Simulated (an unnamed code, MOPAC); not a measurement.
cubic cage (HSiO1.5)7(allylSiO1.5), neutral singlet in the gas phase. 

Cartesian coordinates (Å):
```xyz
35

Si     1.5730     0.1582     0.6619
Si    -0.7499     2.3683     0.4658
Si    -2.9459     0.0970     0.8768
Si    -0.6437    -2.1020     1.0635
Si     1.4205    -0.2572    -2.4868
Si    -0.8895     1.9533    -2.6770
Si    -3.0893    -0.3243    -2.2852
Si    -0.7913    -2.5227    -2.0981
O      0.6452     1.5341     0.7886
O      0.7058    -1.1514     1.2084
O      1.9824    -0.0839    -0.9348
O     -2.0659     1.5010     0.9892
O     -0.8731     2.6477    -1.1680
O     -2.0093    -1.1954     1.3325
O     -3.4738    -0.1126    -0.6840
O     -0.7022    -2.7651    -0.4588
O      0.4869     1.0526    -2.8992
O      0.5238    -1.6497    -2.6153
O     -2.2289     0.9847    -2.8366
O     -2.1895    -1.7074    -2.4717
H     -0.7167     3.6683     1.1735
H     -4.1178     0.1879     1.7760
H     -0.5833    -3.1924     2.0627
H      2.5742    -0.3403    -3.4108
H     -0.9412     3.0229    -3.6986
H     -4.3370    -0.4495    -3.0711
H     -0.7997    -3.8345    -2.7833
C      3.1130     0.3551     1.6953
C      2.7743     0.7292     3.1098
C      2.7991    -0.1065     4.1631
H      3.7392     1.1312     1.2050
H      3.6703    -0.6038     1.6468
H      2.4359     1.7699     3.2622
H      3.1178    -1.1567     4.0579
H      2.5015     0.2297     5.1682
```
Charge 0, multiplicity 1.

All levels are single points at this geometry (PBE-D3(BJ)/def2-SVP); Pople sets use spherical d functions. Orbital energies aren't observables, and empty levels follow the basis.

PM7 in MOPAC gives dipole (D) = 0.75.

Problem. Estimate the dipole (D) from each of these levels: PBE-D3(BJ)/def2-SVP in the unnamed code; PBE0-D3(BJ)/def2-SVP in the unnamed code; AM1 in MOPAC; PM3 in MOPAC; PM6 in MOPAC.

Solution. 
```json
[
 {"level": "PBE-D3(BJ)/def2-SVP in the unnamed code", "dipole (D)": "0.74"},
 {"level": "PBE0-D3(BJ)/def2-SVP in the unnamed code", "dipole (D)": "0.71"},
 {"level": "AM1 in MOPAC", "dipole (D)": "0.31"},
 {"level": "PM3 in MOPAC", "dipole (D)": "0.85"},
 {"level": "PM6 in MOPAC", "dipole (D)": "0.75"}
]
```
